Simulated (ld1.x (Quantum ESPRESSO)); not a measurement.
**lanthanum (La): excitation energies, all-electron against TM**

La, norm-conserving Troullier–Martins (Kleinman–Bylander form), made with ld1.x (Quantum ESPRESSO) 7.5 (LDA (PZ), fully relativistic). Core [Kr] 4d10, reference 4f0 5s2 5p6 5d1 6s2 6p0. Waves: 5p (bound): rc 2.75 bohr; 5d (bound): rc 4.05 bohr; 4f (bound, empty): rc 1.45 bohr; 5s (bound): rc 1.70 bohr. Local part: the s channel. Core correction: Bessel-smoothed model core inside 1.35 bohr.

Open shells are filled in proportion to 2j + 1 (rel_dist='average').

Occupied shells without a wave of their own: 6s. They enter only through the test configuration that unscreens the potential, and ld1.x also counts them in the model core charge.

Energies are relative to the spin-unpolarised reference configuration 4f0 5s2 5p6 5d1 6s2 6p0; without spin polarisation the order of configurations can differ from experiment. Not all tests gave a result: 1 of 7 tests not solved or not reliable. Left out of the table: 4f1 5s2 5p6 5d0 6s2 6p0 (solver errors, printed error -14.9 eV).

ld1.x takes every shell without a wave as core, so the model core holds the 6s electrons as well and exchange and correlation see them twice. This cancels in the reference configuration, but the file is broken for other ones, and its errors say nothing about a proper core correction.

```tsv
valence configuration	charge	ΔE all-electron (eV)	error AE − PS (meV)
4f0 5s2 5p6 5d1 6s1 6p0	+1	6.162	-191
4f0 5s2 5p6 5d1 6s0 6p0	+2	17.312	-760
4f0 5s2 5p6 5d0 6s0 6p0	+3	36.402	-1176
4f0 5s2 5p6 5d2 6s0 6p0	+1	6.311	-369
4f0 5s2 5p6 5d1.5 6s1.5 6p0	0	0.362	-30
4f1 5s2 5p6 5d1 6s0 6p0	+1	7.117	-474
```

These tests converged, but a pseudo level misses the all-electron one widely, so the file describes the atom poorly there or has found another state: 4f1 5s2 5p6 5d1 6s0 6p0: empty 6s by 5.0 eV.

A Bessel basis up to 400 Ry misses an occupied level by 0.29 Ry, so cutoffs and ghosts were not judged.

Timing: the run behind this needed 4.2 s of wall time on one thread (processor not recorded).
